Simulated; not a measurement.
All-electron atom: In2+ in [Kr] 4d10 5s1.

Calculated with a radial shooting solver on a logarithmic mesh with Libxc functionals: non-relativistic Kohn-Sham, PBE, spin-polarised, spherical densities, point nucleus; open shells are filled with parallel spins first (spin-orbit coupling, left out, can overturn this in heavy ions); relativity is left out, which matters for an element this heavy.

Energy parts (eV):
part                       energy
total                 -156226.658
kinetic                156164.848
electron-nucleus      -370854.525
Hartree                 62687.377
exchange-correlation    -4224.358

Orbitals (lengths in bohr, moments of r in powers of bohr):
orbital  occ.  eigenvalue (eV)      <r^4>     <r^2>   <1/r>
1s up       1        -26815.05  4.209e-06  0.001290   48.48
1s down     1        -26815.02  4.209e-06  0.001290   48.48
2s up       1        -3941.803  0.0007632   0.02119   11.06
2s down     1        -3941.793  0.0007632   0.02119   11.06
2p up       3        -3682.375  0.0005012   0.01598   11.07
2p down     3        -3682.362  0.0005012   0.01598   11.07
3s up       1        -759.5338    0.03393    0.1493   3.971
3s down     1        -759.5054    0.03393    0.1493   3.971
3p up       3        -653.3483    0.03325    0.1444   3.892
3p down     3        -653.3202    0.03324    0.1444   3.892
3d up       5        -456.6414    0.02878    0.1248   3.747
3d down     5        -456.6193    0.02878    0.1248   3.747
4s up       1        -128.5454      1.144    0.8742   1.562
4s down     1        -128.4793      1.139    0.8729   1.562
4p up       3         -93.9146      1.565     1.000   1.449
4p down     3         -93.8232      1.551    0.9973   1.450
4d up       5         -37.4690      4.770     1.601   1.152
4d down     5         -37.2148      4.580     1.574   1.159
5s up       1         -23.1222      65.43     6.601  0.5271
5s down     0         -22.0602      64.18     6.543  0.5297

The highest occupied level is 5s up at -23.122 eV. Summed over all electrons, <r^2> = 32.77 bohr^2, which gives a Langevin (diamagnetic) susceptibility term of -26 x 10^-6 cm^3/mol. Virial ratio -V/T = 2.00040. Spin moment in Bohr magnetons: 1. The electron density at the nucleus is 8.272e+04 e/bohr^3. The density falls to 0.001 e/bohr^3 at r = 3.61 bohr. The spin density at the nucleus is 16.20 e/bohr^3 (1s 0.06, 2s 0.03, 3s 0.00, 4s -0.07, 5s 16.18).

Cost: the run behind this took 0.17 s on one thread (processor not recorded).
